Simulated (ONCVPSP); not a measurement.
**Before and after: ONCV potential for uranium**

| Property | Result |
| --- | --- |
| Element | uranium (U) |
| Generator | ONCVPSP 4.0.1 |
| Type | optimised norm-conserving Vanderbilt (ONCV) |
| Functional | PBE |
| Relativity | scalar-relativistic |
| Frozen core | [Xe] 4f14 5d10 |
| Valence charge | 14 |
| Reference configuration | 5f3 6s2 6p6 6d1 7s1.5 (charge +0.5) |
| Partial waves | 6s+7s: rc 2.25 bohr, ncon 4, nbas 8, qcut 6 1/bohr, 3 projectors, debl 3.8 Ha; 6p: rc 2.45 bohr, ncon 4, nbas 7, qcut 6 1/bohr, 2 projectors, debl 3.4 Ha; 6d: rc 3.80 bohr, ncon 5, nbas 10, qcut 4 1/bohr, 2 projectors, debl 1.9 Ha; 5f: rc 1.20 bohr, ncon 4, nbas 9, qcut 8.7 1/bohr, 2 projectors, debl 2.7 Ha |
| Local potential | polynomial inside 0.80 bohr (lpopt 3, dvloc0 0 Ha) |
| Core correction | polynomial model core, fcfact 0.75 |

All-electron outer shells of the reference configuration (PBE, scalar-relativistic, ld1.x):

| shell | level (eV) | outermost node (bohr) | outermost maximum (bohr) |
| --- | --- | --- | --- |
| 5d | -101.87 | 0.43 | 0.80 |
| 6s | -50.76 | 0.78 | 1.35 |
| 6p | -26.14 | 0.89 | 1.61 |
| 7s | -6.68 | 1.75 | 3.42 |
| 5f | -6.23 | 0.44 | 1.05 |
| 6d | -4.99 | 1.07 | 2.38 |

Change: f: qcut 12.5.

Cutoffs: the cutoffs (Ha) at which the residual kinetic energy of the hardest occupied pseudo-wave falls to 1 and 0.1 mHa per electron; they do not see the model core or the augmentation charge, which bear on the density cutoff. Errors are all-electron minus pseudo energies relative to the spin-unpolarised reference configuration.

Q: Predict the effect on cutoff, ghosts and configuration errors.

A: The potential gets softer (195 Ha and 244 Ha → 59 Ha and 68 Ha); both files keep a bound ghost (d, p, s); the errors of the 4 common tests hardly move.

| quantity | base | changed |
| --- | --- | --- |
| cutoff, loose | 195 Ha | 59 Ha |
| cutoff, tight | 244 Ha | 68 Ha |
| loose cutoff by channel | s 12 Ha, p 11 Ha, d 4.7 Ha, f 195 Ha | s 12 Ha, p 11 Ha, d 4.7 Ha, f 59 Ha |
| bound ghosts | s, p, d | s, p, d |
| GHOST(+) flags under 300 eV | s at 232.4 eV | s at 232.4 eV |
| error for 5f3 6s2 6p6 6d1 7s2, meV [ΔE -2.72 eV] | +1.6 | +1.6 |
| error for 5f3 6s2 6p6 6d1 7s1, meV [ΔE 3.99 eV] | -2.2 | -2.2 |
| error for 5f3 6s2 6p6 6d1 7s0, meV [ΔE 16.03 eV] | -9.0 | -9.0 |
| error for 5f4 6s2 6p6 6d0 7s1, meV [ΔE 3.38 eV] | -96 | -103 |
| s: phases at 2.29 bohr within 0.05 rad from the reference energy up to (Ha; the scan ends near 5) | to the end of the scan | to the end of the scan |
| p: phases at 2.49 bohr within 0.05 rad from the reference energy up to (Ha; the scan ends near 5) | to the end of the scan | to the end of the scan |
| d: phases at 3.85 bohr within 0.05 rad from the reference energy up to (Ha; the scan ends near 5) | 2.6 | 2.6 |
| f: phases at 1.21 bohr within 0.05 rad from the reference energy up to (Ha; the scan ends near 5) | to the end of the scan | to the end of the scan |
| rms error of d²Exc/dni dnj with the model core, mHa | 0.64 | 0.62 |

 A true bound ghost makes a file unfit for plane-wave use even where its test errors are small: the radial tests pick states by their node count and pass the ghost by.

The phases are scanned on a grid, which can step over a narrow ghost, so a range of agreement may be shorter than given.

Of two timed runs behind this, the shorter needed 8.1 s of wall time and the longer 9.6 s, on one thread (processor not recorded).
